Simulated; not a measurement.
Results of a calculation; reference values are marked as such.
Effect of the nuclear size on the fermium ion Fm57+, [Kr] 4d7. Code: a radial shooting solver on a logarithmic mesh with Libxc functionals. Model: Dirac Kohn-Sham, relativistic LDA (MacDonald-Vosko exchange, VWN5 correlation), spin-unpolarised, spherical densities, finite nucleus; open shells fill j = l - 1/2 first; Fermi nuclear charge, rms radius 5.89 fm. The rms radius is varied about that value; shifts are against it.

rms radius (fm)	total energy shift (eV)	density at nucleus (e/bohr^3)	1s1/2 shift (meV)	2s1/2 shift (meV)	4s1/2 shift (meV)	4p1/2 shift (meV)	4d5/2 shift (meV)	5s1/2 (empty) shift (meV)	5p1/2 (empty) shift (meV)
4.8435	-258	1.364e+07	-96800	-17800	-1430	-161	47.8	-608	-71.8
5.5027	-96.7	1.249e+07	-36200	-6670	-535	-60.3	17.9	-228	-26.9
5.8852	0	1.193e+07	0.000	0.000	0.000	0.000	0.000	0.000	0.000
6.3442	119	1.132e+07	44500	8180	656	74.2	-21.9	279	33.2
6.5738	179	1.105e+07	67100	12300	990	112	-33.1	421	50.1

Slopes of the eigenvalues against <r^2> in GHz/fm^2, as finite differences over the two radii next to the reference (eigenvalue slopes, not the field-shift constants of lines): 1s1/2 1960000, 2s1/2 360000, 4s1/2 28900, 4p1/2 3260, 4d5/2 -966, 5s1/2 (empty) 12300, 5p1/2 (empty) 1460.

Time and hardware: 5 timed runs behind this took 0.09 s of wall time each, on one thread (processor not recorded).
